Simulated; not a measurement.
## Nudged elastic band run: Cl2GaH5OSi

The input (input.yaml):

```yaml
crystal:
  periodic: [false, false, false]
  atoms:
    - { symbol: Ga, position_ang: [-0.194621, -0.001137, 0.374379] }
    - { symbol: H, position_ang: [-0.527541, 0.682281, 1.723852] }
    - { symbol: Cl, position_ang: [1.810596, 0.168837, -0.473621] }
    - { symbol: Cl, position_ang: [-1.72403, -0.285224, -1.12747] }
    - { symbol: O, position_ang: [0.203885, -1.968105, 0.647744] }
    - { symbol: Si, position_ang: [-0.809452, -3.220905, 0.025645] }
    - { symbol: H, position_ang: [-0.221003, -4.490751, 0.571816] }
    - { symbol: H, position_ang: [-2.157159, -2.947989, 0.60775] }
    - { symbol: H, position_ang: [-0.787337, -3.235527, -1.471359] }
    - { symbol: H, position_ang: [1.137261, -1.923878, 0.305863] }
basis:
  gaussian: { orbitals: def2-SVP }
hamiltonian:
  xc: lda
neb:
  order_check: false
  images: 7
  f_tol: 0.03
  max_iterations: 60
  final_atoms:
    - { symbol: Ga, position_ang: [0.28269515, -0.531524, -0.40048065] }
    - { symbol: H, position_ang: [-0.18790237, 0.20483253, 1.68265762] }
    - { symbol: Cl, position_ang: [2.05219529, 0.6085487, -0.48486648] }
    - { symbol: Cl, position_ang: [-1.52894256, 0.21742434, -1.20135081] }
    - { symbol: O, position_ang: [0.36632284, -2.23167915, 0.05621692] }
    - { symbol: Si, position_ang: [-0.77665175, -3.44313987, -0.04088843] }
    - { symbol: H, position_ang: [-0.0991604, -4.73265488, 0.32843924] }
    - { symbol: H, position_ang: [-1.90668799, -3.18230531, 0.92550239] }
    - { symbol: H, position_ang: [-1.34659673, -3.54960849, -1.43229964] }
    - { symbol: H, position_ang: [-0.12467249, -0.58229186, 1.75166884] }
  initial_path:
    images:
      - { positions_ang: [[-0.194621, -0.001137, 0.374379], [-0.527541, 0.682281, 1.723852], [1.810596, 0.168837, -0.473621], [-1.72403, -0.285224, -1.12747], [0.203885, -1.968105, 0.647744], [-0.809452, -3.220905, 0.025645], [-0.221003, -4.490751, 0.571816], [-2.157159, -2.947989, 0.60775], [-0.787337, -3.235527, -1.471359], [1.137261, -1.923878, 0.305863]] }
      - { positions_ang: [[-0.12431765, -0.00824562, 0.25399775], [-0.41001195, 0.54310794, 1.7431759], [1.88366988, 0.07732541, -0.62227025], [-1.73344417, -0.22465648, -1.18870662], [0.16125424, -1.96438828, 0.6628804], [-0.79150771, -3.23412442, 0.02236613], [-0.13719565, -4.48145277, 0.46161019], [-2.11859117, -3.09022202, 0.63062824], [-0.83931856, -3.17665113, -1.45309855], [0.84006175, -1.66309064, 0.6740158]] }
      - { positions_ang: [[-0.05401431, -0.01535424, 0.13361651], [-0.2924829, 0.40393488, 1.76249979], [1.95674376, -0.01418617, -0.7709195], [-1.74285834, -0.16408896, -1.24994323], [0.11862347, -1.96067156, 0.67801681], [-0.77356342, -3.24734383, 0.01908725], [-0.0533883, -4.47215454, 0.35140438], [-2.08002334, -3.23245504, 0.65350648], [-0.89130012, -3.11777525, -1.4348381], [0.54286249, -1.40230329, 1.0421686]] }
      - { positions_ang: [[0.01628904, -0.02246286, 0.01323526], [-0.17495385, 0.26476182, 1.78182369], [2.02981764, -0.10569776, -0.91956875], [-1.75227252, -0.10352144, -1.31117985], [0.07599271, -1.95695484, 0.69315321], [-0.75561913, -3.26056325, 0.01580838], [0.03041905, -4.46285631, 0.24119857], [-2.04145551, -3.37468805, 0.67638472], [-0.94328168, -3.05889938, -1.41657765], [0.24566324, -1.14151593, 1.41032141]] }
      - { positions_ang: [[0.08659239, -0.02957149, -0.10714598], [-0.0574248, 0.12558876, 1.80114759], [2.10289152, -0.19720934, -1.06821799], [-1.76168669, -0.04295392, -1.37241647], [0.03336194, -1.95323812, 0.70828961], [-0.73767484, -3.27378267, 0.01252951], [0.11422641, -4.45355808, 0.13099276], [-2.00288768, -3.51692107, 0.69926296], [-0.99526324, -3.0000235, -1.3983172], [-0.05153601, -0.88072857, 1.77847421]] }
      - { positions_ang: [[0.13561808, -0.15505962, -0.18047965], [-0.09004419, 0.1453997, 1.7715251], [2.09021746, 0.00423017, -0.92238012], [-1.70350066, 0.02214064, -1.32965005], [0.11660217, -2.02284838, 0.54527144], [-0.74741907, -3.31612197, -0.00082498], [0.06087971, -4.52333228, 0.18035438], [-1.97883776, -3.43326713, 0.75582282], [-1.08309661, -3.13741975, -1.40681281], [-0.06982013, -0.8061194, 1.77177287]] }
      - { positions_ang: [[0.18464377, -0.28054774, -0.25381331], [-0.12266358, 0.16521065, 1.74190261], [2.0775434, 0.20566968, -0.77654224], [-1.64531462, 0.08723521, -1.28688364], [0.19984239, -2.09245863, 0.38225326], [-0.7571633, -3.35846127, -0.01417946], [0.00753301, -4.59310648, 0.229716], [-1.95478783, -3.34961319, 0.81238267], [-1.17092998, -3.274816, -1.41530842], [-0.08810425, -0.73151022, 1.76507153]] }
      - { positions_ang: [[0.23366946, -0.40603587, -0.32714698], [-0.15528298, 0.18502159, 1.71228011], [2.06486934, 0.40710919, -0.63070436], [-1.58712859, 0.15232977, -1.24411723], [0.28308261, -2.16206889, 0.21923509], [-0.76690752, -3.40080057, -0.02753395], [-0.04581369, -4.66288068, 0.27907762], [-1.93073791, -3.26595925, 0.86894253], [-1.25876335, -3.41221225, -1.42380403], [-0.10638837, -0.65690104, 1.75837018]] }
      - { positions_ang: [[0.28269515, -0.531524, -0.40048065], [-0.18790237, 0.20483253, 1.68265762], [2.05219529, 0.6085487, -0.48486648], [-1.52894256, 0.21742434, -1.20135081], [0.36632284, -2.23167915, 0.05621692], [-0.77665175, -3.44313987, -0.04088843], [-0.0991604, -4.73265488, 0.32843924], [-1.90668799, -3.18230531, 0.92550239], [-1.34659673, -3.54960849, -1.43229964], [-0.12467249, -0.58229186, 1.75166884]] }
```

Command:

```bash
$ dft run input.yaml --threads 4 --pin off --max-ram 5120MiB --backend cpu --events-out ev --progress --plain --runs-dir out
```

Output, in part (warnings, iteration lines, the closing report on the highest movable image, with atoms numbered from 0):

```
NEB end point (image 0): max|allowed force component| = 1.437e-2 eV/Å (the criterion of neb.relax_end_points is 1.000e-2)
NEB end point (image 8): max|allowed force component| = 1.245e-2 eV/Å (the criterion of neb.relax_end_points is 1.000e-2)
NEB iter   1: max|band force component| = 2.629e1 eV/Å  barrier→ = 3.0763 eV  barrier← = 2.3783 eV  Δτ_max = 0.2000 Å  (249 SCF iters)
NEB iter   2: max|band force component| = 2.070e0 eV/Å  barrier→ = 1.5662 eV  barrier← = 0.8681 eV  Δτ_max = 0.2000 Å  (233 SCF iters)
NEB iter   3: max|band force component| = 1.099e0 eV/Å  barrier→ = 1.1319 eV  barrier← = 0.4338 eV  Δτ_max = 0.1993 Å  (208 SCF iters)
NEB iter   4: max|band force component| = 2.522e0 eV/Å  barrier→ = 1.1848 eV  barrier← = 0.4868 eV  Δτ_max = 0.1009 Å  (206 SCF iters)
NEB iter   5: max|band force component| = 1.193e0 eV/Å  barrier→ = 1.1629 eV  barrier← = 0.4648 eV  Δτ_max = 0.2000 Å  (197 SCF iters)
NEB iter   6: max|band force component| = 5.214e-1 eV/Å  barrier→ = 1.1399 eV  barrier← = 0.4418 eV  Δτ_max = 0.2000 Å  (204 SCF iters)
NEB iter   7: max|band force component| = 5.692e-1 eV/Å  barrier→ = 1.0515 eV  barrier← = 0.3535 eV  CI = image 5  Δτ_max = 0.2000 Å  (200 SCF iters)
NEB iter   8: max|band force component| = 9.887e-1 eV/Å  barrier→ = 1.2419 eV  barrier← = 0.5439 eV  CI = image 5  Δτ_max = 0.0999 Å  (204 SCF iters)
NEB iter   9: max|band force component| = 4.592e-1 eV/Å  barrier→ = 1.2065 eV  barrier← = 0.5085 eV  CI = image 5  Δτ_max = 0.1520 Å  (194 SCF iters)
NEB iter  10: max|band force component| = 4.655e-1 eV/Å  barrier→ = 1.1870 eV  barrier← = 0.4889 eV  CI = image 5  Δτ_max = 0.0758 Å  (198 SCF iters)
NEB iter  11: max|band force component| = 2.340e-1 eV/Å  barrier→ = 1.1761 eV  barrier← = 0.4780 eV  CI = image 5  Δτ_max = 0.0756 Å  (199 SCF iters)
NEB iter  12: max|band force component| = 1.307e-1 eV/Å  barrier→ = 1.1680 eV  barrier← = 0.4699 eV  CI = image 5  Δτ_max = 0.0758 Å  (197 SCF iters)
NEB iter  13: max|band force component| = 1.405e-1 eV/Å  barrier→ = 1.1639 eV  barrier← = 0.4659 eV  CI = image 5  Δτ_max = 0.0379 Å  (198 SCF iters)
NEB iter  14: max|band force component| = 1.023e-1 eV/Å  barrier→ = 1.1632 eV  barrier← = 0.4651 eV  CI = image 5  Δτ_max = 0.0379 Å  (198 SCF iters)
NEB iter  15: max|band force component| = 1.719e-1 eV/Å  barrier→ = 1.1632 eV  barrier← = 0.4651 eV  CI = image 5  Δτ_max = 0.0189 Å  (199 SCF iters)
NEB iter  16: max|band force component| = 3.491e-2 eV/Å  barrier→ = 1.1630 eV  barrier← = 0.4650 eV  CI = image 5  Δτ_max = 0.0208 Å  (197 SCF iters)
NEB iter  17: max|band force component| = 2.227e-2 eV/Å  barrier→ = 1.1630 eV  barrier← = 0.4649 eV  CI = image 5  Δτ_max = 0.0000 Å  (377 SCF iters)
Total energy: -87203.15468887 eV, -3204.6568263946 hartree
Atom 0 at     0.096397    -0.197846    -0.172295 Å, force    -0.002979     0.001762    -0.001813 eV/Å
Atom 1 at     0.054376    -0.091832     1.620178 Å, force    -0.000127    -0.000838    -0.000102 eV/Å
Atom 2 at     1.931646     0.517973    -0.941656 Å, force    -0.000623    -0.000067    -0.000627 eV/Å
Atom 3 at    -1.763081     0.355895    -1.029549 Å, force     0.001838    -0.000927     0.001904 eV/Å
Atom 4 at     0.098300    -1.983105     0.455646 Å, force    -0.001264     0.000946     0.005242 eV/Å
Atom 5 at    -0.752195    -3.380489     0.044560 Å, force    -0.001578    -0.000672    -0.005527 eV/Å
Atom 6 at    -0.079914    -4.547680     0.708932 Å, force    -0.001511    -0.000866     0.003552 eV/Å
Atom 7 at    -2.179584    -3.280603     0.511269 Å, force     0.000160    -0.001001    -0.000151 eV/Å
Atom 8 at    -0.710934    -3.533636    -1.450456 Å, force     0.001611    -0.000067    -0.002116 eV/Å
Atom 9 at     0.035588    -1.081074     1.437969 Å, force     0.004473     0.001730    -0.000362 eV/Å
Dipole moment:    -0.112272    -0.321511     0.267621 e Å
```

The run converged. A vibrational analysis at the climbing image gives one clearly imaginary mode, 918i cm⁻¹: a first-order saddle point. The orbitals stay closed-shell, which can raise the energy where a bond breaks towards radicals; this wasn't checked here.

Final band (atoms are numbered from 1 in the order of the input):

```json
{"image": "0", "path coordinate (Å)": "0.00", "energy (eV)": "0.00", "Ga1–H2 (Å)": "1.55", "O5–H10 (Å)": "1.00", "H2–H10 (Å)": "3.40"}
{"image": "1", "path coordinate (Å)": "0.76", "energy (eV)": "0.04", "Ga1–H2 (Å)": "1.55", "O5–H10 (Å)": "0.98", "H2–H10 (Å)": "3.32"}
{"image": "2", "path coordinate (Å)": "1.51", "energy (eV)": "0.08", "Ga1–H2 (Å)": "1.55", "O5–H10 (Å)": "0.98", "H2–H10 (Å)": "3.15"}
{"image": "3", "path coordinate (Å)": "2.27", "energy (eV)": "0.17", "Ga1–H2 (Å)": "1.56", "O5–H10 (Å)": "0.98", "H2–H10 (Å)": "2.54"}
{"image": "4", "path coordinate (Å)": "3.03", "energy (eV)": "0.40", "Ga1–H2 (Å)": "1.58", "O5–H10 (Å)": "0.99", "H2–H10 (Å)": "1.88"}
{"image": "5", "path coordinate (Å)": "3.78", "energy (eV)": "1.16", "Ga1–H2 (Å)": "1.80", "O5–H10 (Å)": "1.34", "H2–H10 (Å)": "1.01"}
{"image": "6", "path coordinate (Å)": "4.42", "energy (eV)": "0.77", "Ga1–H2 (Å)": "2.14", "O5–H10 (Å)": "1.96", "H2–H10 (Å)": "0.81"}
{"image": "7", "path coordinate (Å)": "5.07", "energy (eV)": "0.70", "Ga1–H2 (Å)": "2.25", "O5–H10 (Å)": "2.40", "H2–H10 (Å)": "0.79"}
{"image": "8", "path coordinate (Å)": "5.71", "energy (eV)": "0.70", "Ga1–H2 (Å)": "2.26", "O5–H10 (Å)": "2.42", "H2–H10 (Å)": "0.79"}
```

Time of the run: 2.2 min on 4 threads of Arm Neoverse V1, on a shared host, peak memory 0.21 GiB.
